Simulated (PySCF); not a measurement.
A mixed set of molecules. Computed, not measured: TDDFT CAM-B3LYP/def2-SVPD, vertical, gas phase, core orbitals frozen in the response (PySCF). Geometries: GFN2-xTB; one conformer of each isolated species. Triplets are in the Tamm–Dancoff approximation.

Question: Rank by computed lowest singlet excitation energy, lowest first.
A. `S([SiH2]OC=C)C[SiH3]`
B. `N1CC=C([SiH2]1)C(F)F`
C. `C/C=P/N([SiH3])[SiH3]`
D. `C#CC/P=P/CC#C`
E. `C(=C\C([SiH3])[SiH3])/[SH]=O`
F. `C=COC[SiH2]S[SiH3]`
G. `O=C(F)c1sccc1[SiH3]`
H. `COC[Si@H]1CS[SiH2]1`

Answer: D (3.37 eV), C (4.67 eV), G (4.88 eV), H (5.02 eV), A (5.17 eV), E (5.30 eV), B (5.67 eV), F (5.99 eV).

```tsv
SMILES	S1 (eV)	f (S1)	T1 (eV)	LUMO (eV)	α (au)	S1 mainly
C#CC/P=P/CC#C	3.37	0.000	2.14	-1.31	117.9	H→L (61%)
C/C=P/N([SiH3])[SiH3]	4.67	0.120	2.67	-0.04	110.3	H→L (83%)
O=C(F)c1sccc1[SiH3]	4.88	0.189	3.18	-1.37	104.8	H→L (82%)
COC[Si@H]1CS[SiH2]1	5.02	0.000	4.67	0.47	114.8	H→L (68%)
C=CO[SiH2]SC[SiH3]	5.17	0.001	4.41	0.54	111.9	H→L (85%)
O=[SH]/C=C/C([SiH3])[SiH3]	5.30	0.076	4.13	0.29	116.7	H→L (72%)
FC(F)C1=CCN[SiH2]1	5.67	0.036	4.40	0.61	78.7	H→L (99%)
C=COC[SiH2]S[SiH3]	5.99	0.016	4.50	0.70	114.1	H→L (80%)
```

H and L stand for HOMO and LUMO.

- `C#CC/P=P/CC#C`: Löwdin shares by element: HOMO (one of a set within 0.03 eV) phosphorus 78%, carbon 12% or more; LUMO phosphorus 83%, carbon 11% or more.
- `C/C=P/N([SiH3])[SiH3]`: Löwdin shares by element: HOMO carbon 40%, phosphorus 24%, nitrogen 21% (atoms not listed hold the other 16%); LUMO phosphorus 41%, carbon 30% or more, nitrogen 9% (atoms not listed hold the other 20%).
- `O=C(F)c1sccc1[SiH3]`: Löwdin shares by element: HOMO carbon 76% or more (atoms not listed hold the other 24%); LUMO carbon 45% or more, sulfur 15% (atoms not listed hold the other 40%).
- `COC[Si@H]1CS[SiH2]1`: Löwdin shares by element: HOMO sulfur 69%, carbon 11% or more, silicon 9% or more; LUMO silicon 36%, sulfur 25%, carbon 9% or more (atoms not listed hold the other 30%).
- `C=CO[SiH2]SC[SiH3]`: Löwdin shares by element: HOMO sulfur 63%, silicon 13%, carbon 12% or more; LUMO silicon 28%, sulfur 26%, carbon 11% or more (atoms not listed hold the other 35%).
- `O=[SH]/C=C/C([SiH3])[SiH3]`: Löwdin shares by element: HOMO oxygen 30%, sulfur 25%, carbon 24% or more (atoms not listed hold the other 21%); LUMO carbon 32% or more, sulfur 28%, hydrogen 15% or more (atoms not listed hold the other 25%).
- `FC(F)C1=CCN[SiH2]1`: Löwdin shares by element: HOMO nitrogen 52%, carbon 11% or more, silicon 11%, hydrogen 5% or more (atoms not listed hold the other 20%); LUMO carbon 68% or more, silicon 6% (atoms not listed hold the other 26%).
- `C=COC[SiH2]S[SiH3]`: Löwdin shares by element: HOMO sulfur 64%, silicon 16% (atoms not listed hold the other 20%); LUMO silicon 38%, sulfur 19%, hydrogen 7% or more (atoms not listed hold the other 36%).

Timing: 8 timed runs behind this (TDDFT CAM-B3LYP/def2-SVPD; inputs of 14 to 17 atoms) took 57 s to 2.6 min of wall time each (median 1.9 min), on one thread of various Arm Neoverse and Intel Xeon processors (where recorded). Some hosts were shared, so the times are rough.
